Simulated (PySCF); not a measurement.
Ga(H)2(OH)(MeCN) (C2H6GaNO), SMILES CC#N.[GaH2][OH] (of its parts, which are bonded in the computed structure), neutral, multiplicity 1.

Geometry: PBE-D3(BJ)/def2-SVP. The structure was generated by enumeration; whether it is a known compound was not checked.

Two levels are set side by side: TDA-PBE/def2-SVPD (PySCF) and TDA-B3LYP/def2-SVPD (PySCF). Vertical, same geometry. The lowest singlet is HOMO→LUMO 73 %, HOMO→LUMO+1 23 % with PBE and HOMO→LUMO 97 % with the other functional; states are paired by order. Differences are taken from unrounded values.

```json
[
 {"quantity": "lowest singlet excitation (eV)", "TDA-B3LYP": "5.42"},
 {"quantity": "lowest triplet excitation (TDA) (eV)", "TDA-B3LYP": "5.32"},
 {"quantity": "first bright state (f over 0.05) (eV)", "TDA-B3LYP": "5.62"},
 {"quantity": "its oscillator strength", "TDA-B3LYP": "0.05"}
]
```

### Question
What does TDA-PBE give, and how far is it from TDA-B3LYP? (Estimate from the structure and the level; the computed values follow.)

### Answer

| quantity | TDA-PBE | TDA-PBE minus TDA-B3LYP |
|---|---|---|
| lowest singlet excitation (eV) | 4.26 | -1.17 |
| lowest triplet excitation (TDA) (eV) | 4.14 | -1.18 |
| first bright state (f over 0.05) (eV) | 5.19 | -0.43 |
| its oscillator strength | 0.09 | 0.03 |

A lower first singlet is the usual sign of a functional without exact exchange. Differences between two approximate levels are no errors against the true value.

Rough cost on one machine, each run with all the roots and properties that it gave: TDA-B3LYP against TDA-PBE within a factor of 2.
